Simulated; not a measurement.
Reaction (redistribution): `[OH][Y]([OH])[Cl]` + `C#[C][Zr]([F])([Cl])[Cl]` → `[OH][Y]([Cl])[Cl]` + `C#[C][Zr]([OH])([F])[Cl]`

Computed with an electronic-structure code on PBE0-D4/def2-TZVP structures; ΔE is electronic, products minus reactants. CBS: MP2 limit from def2 TZ/QZ plus the TZ coupled-cluster correction, frozen cores. DFT in def2-TZVPP. def2 core potentials past Kr. For Y, Zr outer-core shells are correlated without core-valence functions, which leaves a few kJ/mol of doubt a bond. One conformer a species, not always the lowest.

`[OH][Y]([OH])[Cl]`:

```xyz
6

O     1.085    0.450   -1.394
Y     0.019    0.320    0.298
O    -1.134   -1.290    0.612
Cl    0.124    2.142    1.995
H     1.568    0.454   -2.215
H    -1.662   -2.077    0.704
```

`C#[C][Zr]([F])([Cl])[Cl]`:

```xyz
7

C     1.784    0.110    1.359
C     0.804    0.063    0.642
Zr   -0.943   -0.017   -0.623
F    -2.383    0.758    0.303
Cl   -1.404   -2.247   -1.102
Cl   -0.502    1.181   -2.568
H     2.645    0.152    1.989
```

`[OH][Y]([Cl])[Cl]`:

Cartesian coordinates in Å:
```
O 0.604 0.036 -1.344
Y -0.209 -0.011 0.461
Cl -1.744 -1.852 1.028
Cl 0.353 1.770 2.067
H 0.996 0.058 -2.213
```

`C#[C][Zr]([OH])([F])[Cl]`:

Cartesian coordinates in Å:
```
C 1.385 1.566 -1.418
C 0.639 0.801 -0.839
Zr -0.731 -0.571 0.157
O 0.059 -1.076 1.796
F -0.975 -2.096 -0.938
Cl -2.784 0.510 0.521
H 2.039 2.239 -1.927
H 0.367 -1.373 2.648
```

CCSD(T)/CBS gives -34.0 kJ/mol.

(1) Another level gave -36.3 kJ/mol. Which?
A. HF/def2-TZVPP
B. PBE/def2-TZVPP
C. LC-ωPBE/def2-TZVPP
D. ωB97M-V/def2-TZVPP

Largest T1 diagnostic among the species: 0.017.

Results:

(1) D. ωB97M-V -36.3, PBE -29.0, HF/def2-TZVPP -49.6, LC-ωPBE -40.4 kJ/mol.

Leaving LDA and LC-ωPBE aside and taking each functional with its dispersion term where it has one, the values, not all of them listed here, spread over 11.0 kJ/mol, from ωB97X-V to BLYP-D4. From PBE to PBE0 (25 % exact exchange), in def2-TZVPP and without D4, ΔE moves by −5.5 kJ/mol.

CCSD(T)/CBS has its own doubt, a few kJ/mol and more with outer-core shells, so smaller differences from it don't rank the levels.

Wall-clock times of runs on species here (5 to 8 atoms): BLYP-D4/def2-TZVPP single point (4 runs), 1.5 to 3 s each; PBE0-D4/def2-TZVPP single point (4 runs), 2.1 to 4.4 s each; wB97X-V/def2-TZVPP single point (4 runs), 5.5 to 12 s each; wB97M-V/def2-TZVPP single point (4 runs), 7.5 to 16 s each; PBE0-D4/def2-TZVP relaxation (4 runs), 25 to 69 s each; CCSD(T)/def2-TZVPP single point (4 runs), 41 s to 5.8 min each. They ran on 4 threads of Arm Neoverse V1 (where recorded). Some hosts were shared, and the program was a development build.
